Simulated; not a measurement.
Ru₂C₆Se₂O₆⁻, that is Ru2(CO)6Se2 with one electron more. Charge -1, multiplicity 2. Geometry r2SCAN-D4/def2-SVP, that of the neutral singlet; atoms count from 1.

Cartesian coordinates in Å:
```
Ru 0.195 -1.166 -0.788
C 0.619 -2.799 -1.687
O 0.844 -3.769 -2.260
C 0.288 -0.016 -2.268
O 0.364 0.701 -3.166
C -1.676 -1.302 -0.860
O -2.824 -1.387 -0.881
Ru 0.317 0.775 1.148
C -1.533 0.966 1.395
O -2.671 1.060 1.548
C 0.896 1.644 2.749
O 1.214 2.200 3.704
C 0.436 2.247 -0.010
O 0.525 3.140 -0.732
Se 2.346 -0.598 0.451
Se 0.659 -1.696 1.659
```

In the def2 sets Ru takes a core potential; there is no spin–orbit coupling. Single mean-field runs in def2-TZVP are fitted with def2-universal-jkfit.

**Question.** Estimate the Mulliken populations from the PBE0/def2-TZVP orbitals of the program.

**Answer.** 
```csv
atom,charge (e),spin (α − β),d electrons
Ru1,0.28,0.03,6.67
C2,0.00,0.01,–
O3,-0.15,0.00,–
C4,-0.05,0.01,–
O5,-0.15,0.00,–
C6,-0.05,0.01,–
O7,-0.15,0.00,–
Ru8,0.28,0.03,6.67
C9,-0.05,0.01,–
O10,-0.15,0.00,–
C11,0.00,0.01,–
O12,-0.15,0.00,–
C13,-0.05,0.01,–
O14,-0.15,0.00,–
Se15,-0.24,0.45,–
Se16,-0.24,0.45,–
```
Mulliken values depend strongly on the basis.

**Question.** Where does the spin sit?

**Answer.** Summed by element: Ru 0.06, C 0.06, O -0.01, Se 0.89, of 1 unpaired in all. Largest on single atoms: Se15 0.45, Se16 0.45, Ru8 0.03.

**Question.** And the Mayer bond orders between heavy atoms (over 0.3)?

**Answer.** Ru1–C2 1.06 (1.91 Å); Ru1–C4 1.07 (1.88 Å); Ru1–C6 1.07 (1.88 Å); Ru1–Ru8 0.47 (2.74 Å); Ru1–Se15 0.75 (2.55 Å); Ru1–Se16 0.75 (2.55 Å); Ru8–C9 1.07 (1.88 Å); Ru8–C11 1.06 (1.91 Å); Ru8–C13 1.07 (1.88 Å); Ru8–Se15 0.75 (2.55 Å); Ru8–Se16 0.75 (2.55 Å); C2–O3 2.17 (1.15 Å); C4–O5 2.19 (1.15 Å); C6–O7 2.19 (1.15 Å); C9–O10 2.19 (1.15 Å); C11–O12 2.17 (1.15 Å); C13–O14 2.19 (1.15 Å); Se15–Se16 0.70 (2.35 Å).
